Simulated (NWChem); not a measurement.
|  | SMILES | formula | geometry optimised at |
|---|---|---|---|
| A | [O]=[Zn] | ZnO | PBE0/def2-SVP |
| B | [OH][Sn][SH] | SnH2SO, singlet | PBE0/def2-SVP |
| C | [CH3][Be][F] | CH3BeF | PBE0/def2-SVP |
| D | [CH3][Be][I] | CH3BeI | PBE0/def2-SVP |

**Question.** Rank by vertical ionisation energy (ΔSCF), lowest first, as NWChem gives it at B3LYP/def2-SVP; def2 core potentials past Kr. Flexible species stand in one conformer each, which need not be the lowest.

**Answer.** A (8.69 eV), B (9.34 eV), D (10.31 eV), C (11.85 eV)
